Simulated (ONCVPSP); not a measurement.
# Pseudopotential generation for Ac (Z = 89): ONCV, PBEsol, scalar-relativistic.

ONCVPSP 4.0.1 input, shortened (lines: element, Z, core and valence counts, functional; n l f; lmax; l rc ep ncon nbas qcut; lloc lpopt rc5 dvloc0; l nproj debl; icmod fcfact rcfact), PBEsol, scalar-relativistic:

```
  Ac 89.00   13    4  -116133      upf
    1    0    2.00
    2    0    2.00
    2    1    6.00
    3    0    2.00
    3    1    6.00
    3    2   10.00
    4    0    2.00
    4    1    6.00
    4    2   10.00
    4    3   14.00
    5    0    2.00
    5    1    6.00
    5    2   10.00
    6    0    2.00
    6    1    6.00
    6    2    1.00
    7    0    2.00
    3
    0    2.80    0.00    5    8    3.80
    1    2.05    0.00    3    8    4.60
    2    4.00    0.00    4    8    3.70
    3    4.00    0.17    4    7    3.00
    4    3    1.90    6.00
    0    2    3.70
    1    1    3.60
    2    2    3.90
    3    2    1.00
    3    5.00    1.25
```

In the f channel the program set the typed energies aside and used 0.000, 1.000 Ha.

All-electron outer shells of the reference configuration (PBEsol, scalar-relativistic, ld1.x):

| shell | level (eV) | outermost node (bohr) | outermost maximum (bohr) |
| --- | --- | --- | --- |
| 5d | -80.10 | 0.45 | 0.86 |
| 6s | -40.65 | 0.83 | 1.45 |
| 6p | -20.14 | 0.95 | 1.75 |
| 7s | -3.97 | 1.90 | 3.76 |
| 6d | -2.27 | 1.17 | 2.65 |

Calculated quality:

```
Cutoffs needed             : 9.2 Ha and 24 Ha (the cutoffs (Ha) at which the residual kinetic energy of the hardest occupied pseudo-wave falls to 1 and 0.1 mHa per electron)
Ghost test                 : no bound ghost flagged; GHOST(+) flags only above 600 eV
Configuration tests        : 1 of 4 tests not solved or not reliable
rms error of d²Exc/dni dnj : 4.34 mHa without and 0.27 mHa with the model core
```

Generation and tests took about 6.3 s on one core of a shared server CPU.
